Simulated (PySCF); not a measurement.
C3H6N2Sn.
Cartesian coordinates in Å at the PBE0-D3(BJ)/def2-SVP level; atoms count from 1:
```
atom  x, y, z in Å
Sn1    2.6123    0.4617   -0.0919
N2     0.5468    0.4169    0.1330
C3    -0.2701    0.5922    1.2038
C4    -1.5675    0.4344    0.7553
C5    -1.4239    0.1635   -0.6232
N6    -0.1490    0.1551   -0.9843
H7     2.9423    1.6695   -1.2461
H8     3.0753   -1.0982   -0.5948
H9     3.1948    0.8553    1.4672
H10    0.1234    0.8136    2.1947
H11   -2.4835    0.5057    1.3370
H12   -2.2022   -0.0258   -1.3629
```

Method: PBE0-D3(BJ)/def2-SVP geometry optimisation, gas phase, def2 core potentials past Kr (PySCF).

Masses are those of the commonest isotopes; rigid-rotor values at the optimised geometry. 

What are A, B and C (GHz)?

Ia = 60.81, Ib = 497.72, Ic = 550.37 u·Å²; 505379 MHz·u·Å²/I gives 8310, 1015 and 918.3 MHz, that is A = 8.3102, B = 1.0154, C = 0.9183 GHz.

What kind of rotor is it?

A near-prolate asymmetric top: κ = (2 × 1015 − 8310 − 918.3)/(8310 − 918.3) = -0.97.

Is it planar, by Δ = Ic − Ia − Ib?

Not planar: Δ = Ic − Ia − Ib = -8.17 u·Å². For a rigid frame Δ = −2 Σ m c², so Σ m c² = 4.08 u·Å² lies off the ab plane, practically all of it from hydrogen. The atom farthest from that plane is 1.45 Å away.

Where do the levels up to J = 2 lie, in cm⁻¹?

Above 0(0,0):
J = 1: 1(0,1) 0.0645, 1(1,1) 0.3078, 1(1,0) 0.3111
J = 2: 2(0,2) 0.1935, 2(1,2) 0.4336, 2(1,1) 0.4433, 2(2,1) 1.1733, 2(2,0) 1.1733
Those of J = 1 are B + C, A + C and A + B.

Which lines would a microwave search look for?

The dipole components are |μa| = 1.99 D, |μb| = 1.72 D, |μc| = 0.00 D. The squared components, which scale the intensities, stand as 1.00 : 0.75 : 0.00 (a : b : c). Some lines, for components of 0.1 D or more:

```csv
type,branch,"J(Ka,Kc)",MHz,lower level (cm⁻¹)
a,Q,"3(1,2) ← 3(1,3)",583,0.622
a,R,"3(2,2) ← 2(2,1)",5801,1.173
b,Q,"2(1,1) ← 2(0,2)",7490,0.193
a,R,"4(0,4) ← 3(0,3)",7725,0.387
a,R,"4(2,2) ← 3(2,1)",7743,1.367
b,Q,"4(1,3) ← 4(0,4)",7841,0.645
a,R,"5(1,5) ← 4(1,4)",9421,0.874
b,R,"3(1,3) ← 2(0,2)",12853,0.193
b,R,"5(1,5) ← 4(0,4)",16291,0.645
b,Q,"3(2,2) ← 3(1,3)",22322,0.622
b,Q,"4(2,3) ← 4(1,4)",22517,0.874
b,R,"5(2,4) ← 4(1,3)",31212,0.906
b,Q,"5(3,2) ← 5(2,3)",36692,1.948
b,Q,"4(3,2) ← 4(2,3)",36720,1.625
b,R,"4(3,1) ← 3(2,2)",44454,1.367
b,R,"5(3,3) ← 4(2,2)",46377,1.625
b,Q,"5(4,2) ← 5(3,3)",51400,3.172
b,R,"5(5,1) ← 4(4,0)",75758,4.564
```

No frequency check. Zero-point vibration and centrifugal distortion are left out. A rigid rotor knows nothing of internal rotation, which can split or shift real lines. Quadrupole hyperfine structure (14N) is left out.

Time and hardware: the PBE0-D3(BJ)/def2-SVP geometry optimisation behind this (12 atoms in its input) took 2.1 min on one thread of Arm Neoverse V1, with a peak memory of 0.54 GiB. The host was shared with other jobs.
